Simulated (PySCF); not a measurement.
## Where the electron goes

Species: C6H14OP (charge +1).
Z-matrix (Å and degrees, PBE0-D3(BJ)/def2-SVP geometry), rows numbered from 1:
```
C 
O   1  1.4151
C   2  1.3789  1  114.36
P   3  1.8243  2  105.23  1  -179.20
C   4  1.7921  3  108.61  2   -51.08
C   4  1.7751  3  111.64  2  -177.52
C   6  1.5141  4  119.90  3   -82.85
C   7  1.4853  6   60.62  4  -108.85
H   1  1.1038  2  111.06  3   -60.51
H   1  1.1037  2  111.07  3    61.30
H   1  1.0965  2  106.90  3  -179.66
H   3  1.1099  2  114.20  1   -60.86
H   3  1.1117  2  113.96  1    62.89
H   4  1.4113  3  106.56  2    65.36
H   5  1.0990  4  110.22  3   172.61
H   5  1.1001  4  109.23  3   -66.87
H   5  1.0997  4  107.88  3    51.96
H   6  1.0962  4  112.92  3    63.06
H   7  1.0924  6  116.10  8  -110.44
H   7  1.0943  6  118.52  8   107.91
H   8  1.0925  6  115.91  7   110.40
H   8  1.0942  6  118.65  7  -108.07
```

Computed with TDDFT CAM-B3LYP/def2-SVPD, vertical, gas phase, core orbitals frozen in the response in PySCF 2.14.0, density-fitted response routines.

Kohn–Sham orbitals with the atoms that hold most of them (Löwdin shares over 4%, at most four atoms; ? is withheld):

```json
{"orbital": "LUMO+2", "ε (eV)": "-2.54", "atoms": "P4 20%, C3 12%, H14 10%, C5 9%"}
{"orbital": "LUMO+1", "ε (eV)": "-2.56", "atoms": "P4 19%, H14 12%, C5 11%, C3 8%"}
{"orbital": "LUMO", "ε (eV)": "-2.81", "atoms": "?"}
{"orbital": "HOMO", "ε (eV)": "-13.40", "atoms": "O2 58%, C1 13%, C3 9%, H10 6%"}
{"orbital": "HOMO-1", "ε (eV)": "-14.53", "atoms": "?"}
{"orbital": "HOMO-2", "ε (eV)": "-14.71", "atoms": "C7 36%, C8 23%, C6 18%, P4 5%"}
{"orbital": "HOMO-3", "ε (eV)": "-15.02", "atoms": "O2 37%, C1 19%, H11 9%, C3 6%"}
```

Problem. Give the leading atoms of the LUMO.

Solution. P4 (bonded to 3 C and H) 28%; H14 (bonded to P) 22%; C5 (bonded to P and 3 H) 8%; C3 (bonded to O, P and 2 H) 6%. By element: phosphorus 28%, hydrogen 22% or more, carbon 14% or more.

Problem. Give the leading atoms of the HOMO-1.

Solution. C6 (bonded to 2 C, P and H) 26%; C8 (bonded to 2 C and 2 H) 20%; C7 (bonded to 2 C and 2 H) 11%; O2 (bonded to 2 C) 10%. By element: carbon 58% or more, oxygen 10%.

Problem. The HOMO–LUMO gap is 10.60 eV. Where does the response calculation put the lowest singlet, and from which orbitals?

Solution. S1 is at 7.43 eV (f = 0.0037), 3.17 eV below the gap, made of HOMO→LUMO+2 (78%), HOMO→LUMO+4 (12%). Its leading pair isn't HOMO and LUMO; the energies of that pair differ by 10.86 eV. 

Next come S2 at 7.70 eV (f 0.0087), HOMO→LUMO (85%), HOMO→LUMO+1 (9%); S3 at 8.10 eV (f 0.0094), HOMO→LUMO+1 (77%); S4 at 8.43 eV (f 0.023), HOMO→LUMO+3 (51%), HOMO-1→LUMO (16%), HOMO→LUMO+5 (10%); S5 at 8.46 eV (f 0.0089), HOMO-1→LUMO (67%), HOMO→LUMO+3 (13%).

The run took 6.7 min on one thread of an Arm Neoverse V1, no GPU, shared host with 32 logical CPUs at a one-minute load of 9.9, and the process peaked at 1.5 GiB of memory.

One conformer stands for the species.
